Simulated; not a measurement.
`BS[SiH2]BC` → `BSBC` + `[SiH2]`  (silylene formation by 1,1-elimination)

Computed with an electronic-structure code on PBE0-D4/def2-TZVP structures; ΔE is electronic, products minus reactants. CBS: MP2 limit from def2 TZ/QZ plus the TZ coupled-cluster correction, frozen cores. This one scheme is used for every species. Functionals use def2-TZVPP. B3LYP here is the variant with VWN-RPA as its local correlation; programs differ in this. Each species was taken in one conformer, which may not be the lowest.

```
             level  ΔE (kJ/mol)  difference from CCSD(T)/CBS
            PBE-D4        211.2                         13.1
         r2SCAN-D4        221.0                         22.9
           PBE0-D4        215.6                         17.5
          B3LYP-D4        195.5                         -2.6
     HF/def2-TZVPP        168.5                        -29.6
    MP2/def2-TZVPP        204.8                          6.7
SCS-MP2/def2-TZVPP        192.6                         -5.5
   CCSD/def2-TZVPP        183.9                        -14.2
    MP2/def2-QZVPP        210.0                         11.9
      HF/CBS(def2)        168.9                        -29.2
       CCSD(T)/CBS        198.1                            0
```

Largest T1 diagnostic among the species: 0.014.

In def2-TZVPP, CCSD(T) changes the Hartree–Fock value by +20.9 kJ/mol (the triples alone add +5.4 kJ/mol) and MP2 changes it by +36.4 kJ/mol. The D4 term adds +16.6 kJ/mol with B3LYP and +9.3 kJ/mol with PBE0; it sums over pairs of atoms, weighted by their polarisabilities, and B3LYP, whose exchange is more repulsive, gets the larger term.

CCSD(T)/CBS has its own doubt, a few kJ/mol and more with outer-core shells, so smaller differences from it don't rank the levels.

Wall-clock times of runs on species here (3 to 13 atoms): PBE-D4/def2-TZVPP single point (3 runs), 0.3 to 5.5 s each; r2SCAN-D4/def2-TZVPP single point (3 runs), 0.55 to 10 s each; PBE0-D4/def2-TZVP relaxation (3 runs), 1.3 s to 2 min each; CCSD(T)/def2-TZVPP single point (3 runs), 0.35 s to 5.5 min each. They ran on 2 to 4 threads of Arm Neoverse N1 or Intel Xeon Platinum 8581C (where recorded). Some hosts were shared, so the times are rough. The program was a development build.
